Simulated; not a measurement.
The numbers below are computed, except where a source is named.
Ra48+, configuration [Kr] 4d4. Code: a radial shooting solver on a logarithmic mesh with Libxc functionals. Model: scalar-relativistic Kohn-Sham, LB94 model potential, spin-polarised, spherical densities, finite nucleus; open shells are filled with parallel spins first (spin-orbit coupling, left out, can overturn this in heavy ions); Fermi nuclear charge, rms radius 5.7211 fm.

Normalised radial functions P(r) = r R(r), r in bohr:

```
   r/bohr * 3d down, o 4s up, + 4s down (the largest magnitude, 2.65, reaches the edge; | marks zero, & curves that meet)
0.0006419                             * &
  0.00092                             *  &
 0.001319                             *  &
 0.001875                             *   &
 0.002688                             *    &
 0.003852                             *     &
 0.005521                             *     &
 0.007914                             *     &
  0.01125                             |*  &
  0.01613                             &*
  0.02312                        &    |  *
  0.03314                    &        |     *
   0.0475                     &       |           *
  0.06753                             &                  *
   0.0968                             |          &              *
   0.1387                             |           &              *
   0.1989                        &    |                  *
    0.285        &                    |       *
   0.4086             &               |*
   0.5809                         &   *
   0.8327                             &
```

3d down: eigenvalue -5494.0 eV, 0 radial nodes, <r> = 0.144 bohr, 90 % of the charge inside 0.221 bohr. 4s up: eigenvalue -3253.7 eV, 3 radial nodes at r = 0.0167, 0.0685, 0.181 bohr, <r> = 0.317 bohr, 90 % of the charge inside 0.449 bohr. 4s down: eigenvalue -3245.8 eV, 3 radial nodes at r = 0.0167, 0.0685, 0.181 bohr, <r> = 0.317 bohr, 90 % of the charge inside 0.449 bohr.

The run behind this took 0.3 s of wall time on one thread (processor not recorded).
